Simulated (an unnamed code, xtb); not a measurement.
# C2H5BOS: which of two isomers lies lower

We compare a, `B[C@@H]1O[C@@H]1S`, a singlet, with b, `B[C@@]1(S)CO1`, a singlet. Both are isolated molecules in the gas phase, relaxed with B3LYP-D3(BJ)/def2-SVP; the shapes shown needn't be the lowest conformers.

a (Å):

```xyz
10

C     0.5671   -1.2118    0.1373
C     0.0311   -0.0478    0.8946
B     1.1402   -2.4416    0.9023
O     1.2540    0.0566    0.2375
S    -0.0164   -0.1634    2.7026
H     0.4778   -3.4497    0.9411
H     2.2258   -2.4053    1.4158
H     0.0799   -1.3762   -0.8369
H    -0.7875    0.5439    0.4626
H     0.2709    1.1392    2.9375
```

b (Å):

```yaml
atoms:
  - { symbol: C, position_ang: [0.2992, -1.0347, 0.7564] }
  - { symbol: C, position_ang: [0.7268, -0.8020, 2.1738] }
  - { symbol: B, position_ang: [0.9170, -0.0589, -0.2780] }
  - { symbol: O, position_ang: [-0.5824, -0.5060, 1.7530] }
  - { symbol: S, position_ang: [-0.0509, -2.7120, 0.1598] }
  - { symbol: H, position_ang: [1.5174, -0.4793, -1.2325] }
  - { symbol: H, position_ang: [0.8389, 1.1231, -0.0663] }
  - { symbol: H, position_ang: [-0.5825, -3.1678, 1.3188] }
  - { symbol: H, position_ang: [1.3517, 0.0593, 2.4488] }
  - { symbol: H, position_ang: [0.8582, -1.6977, 2.7964] }
```

Question: Estimate which is lower in electronic energy at CCSD(T)/def2-SVP + ΔMP2/def2-TZVPP, and by roughly how much.

Answer: Too close to call at this level: CCSD(T)/def2-SVP + ΔMP2/def2-TZVPP gives E(b) − E(a) = −0.67 kcal/mol.

Level by level:

```json
{"level": "GFN2-xTB", "geometry": "GFN2-xTB", "E(b) − E(a) (kcal/mol)": "+0.20", "departure from the last row (kcal/mol)": "+0.87", "job, with rough time for the two": "optimisation"}
{"level": "HF/STO-3G", "geometry": "GFN2-xTB", "E(b) − E(a) (kcal/mol)": "+1.16", "departure from the last row (kcal/mol)": "+1.83", "job, with rough time for the two": "single point, 0.28 s"}
{"level": "r2SCAN-D4/def2-SVP", "geometry": "GFN2-xTB", "E(b) − E(a) (kcal/mol)": "+0.91", "departure from the last row (kcal/mol)": "+1.58", "job, with rough time for the two": "single point, 4.1 s"}
{"level": "B3LYP-D3(BJ)/def2-SVP", "geometry": "B3LYP-D3(BJ)/def2-SVP", "E(b) − E(a) (kcal/mol)": "−0.07", "departure from the last row (kcal/mol)": "+0.61", "job, with rough time for the two": "optimisation, 63 s"}
{"level": "HF/def2-SVP", "geometry": "B3LYP-D3(BJ)/def2-SVP", "E(b) − E(a) (kcal/mol)": "+0.27", "departure from the last row (kcal/mol)": "+0.94", "job, with rough time for the two": "part of the CCSD(T) run"}
{"level": "MP2/def2-SVP", "geometry": "B3LYP-D3(BJ)/def2-SVP", "E(b) − E(a) (kcal/mol)": "−0.48", "departure from the last row (kcal/mol)": "+0.19", "job, with rough time for the two": "part of the CCSD(T) run"}
{"level": "CCSD(T)/def2-SVP", "geometry": "B3LYP-D3(BJ)/def2-SVP", "E(b) − E(a) (kcal/mol)": "−0.34", "departure from the last row (kcal/mol)": "+0.33", "job, with rough time for the two": "single point"}
{"level": "CCSD(T)/def2-SVP + ΔMP2/def2-TZVPP", "geometry": "B3LYP-D3(BJ)/def2-SVP", "E(b) − E(a) (kcal/mol)": "−0.67", "departure from the last row (kcal/mol)": "", "job, with rough time for the two": "single point, 28 s"}
```

As drawn, both hold the same kinds of bond in the same numbers.

The largest departure from CCSD(T)/def2-SVP + ΔMP2/def2-TZVPP is that of HF/STO-3G, 1.83 kcal/mol. The last row adds to CCSD(T) the change of the MP2 difference between the two basis sets, here −0.33 kcal/mol.

With harmonic frequencies from B3LYP-D3(BJ)/def2-SVP (ideal gas, rigid rotor, one conformer each, 298.15 K, 1 atm): on the last row, ΔE + ΔZPE = −0.56 kcal/mol. A mode under 50 cm⁻¹ makes harmonic enthalpies and free energies unreliable, so none is given.

The correlated steps freeze 9 core orbitals. Codes used: unnamed code, xtb 6.7.1; the last row on 2 threads of Arm Neoverse V2 on a shared host.
